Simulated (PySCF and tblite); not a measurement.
Results of a calculation; reference values are marked as such.
C₄H₆O₃, numbered as in [CH3:1][O:2]/[CH:3]=[CH:4]/[C:5](=[O:6])[OH:7].

The ensemble was built from 150 distance-geometry starts (ETKDG and KDG, MMFF94s, GFN2-xTB) and rests on GFN2-xTB geometries. Free energies are PBE0-D3(BJ)/def2-SVP (IEF-PCM, cyclohexane) single points with GFN2-xTB rigid-rotor and vibrational terms (modes under about 100 cm⁻¹ blended into free rotors). Symmetry numbers and mirror images are counted. Conformers within 3 kcal/mol (GFN2-xTB free energy) were kept, 10 at most. (PySCF 2.14, tblite 0.8.)

Torsions listed: C1–O2–C3–C4, C3–C4–C5–O7, O6–C5–O7–H7.

```tsv
conformer	shape	symmetry	dipole D
1	-179°, 0°, 0°	Cs	4.94
2	0°, 180°, 0°	Cs	3.30
3	180°, 180°, 0°	Cs	2.50
4	0°, 0°, 0°	Cs	2.74
```

Task: Which of these conformers is the most populated at 298.15 K, and with what share?

Result: Conformer 2, about 66 %.

Task: Give the DFT energies and free energies relative to the lowest, and all weights.

Result: 
```tsv
conformer	shape	E(DFT) kcal/mol	G(298.15 K) kcal/mol	weight %
1	-179°, 0°, 0°	2.84	2.14	1.8
2	0°, 180°, 0°	0.00	0.00	65.6
3	180°, 180°, 0°	2.03	1.37	6.5
4	0°, 0°, 0°	0.51	0.55	26.1
```

Task: How does its share change from 150 K to 400 K?

Result: From 85 % to 56 %; the mixing entropy goes from 0.90 to 2.11 cal/(mol K).

The minima are those of GFN2-xTB; planar forms about aryl–S or allylic bonds may be saddles in DFT.


Conformer gaps in def2-SVP on xTB geometries can be 2 kcal/mol too large for S=O, P=O and other polar bonds.

Cost: the calculation behind this (13 atoms in its input) took 59 s of wall time on one thread of AMD EPYC 9R45. The host was shared with other jobs.
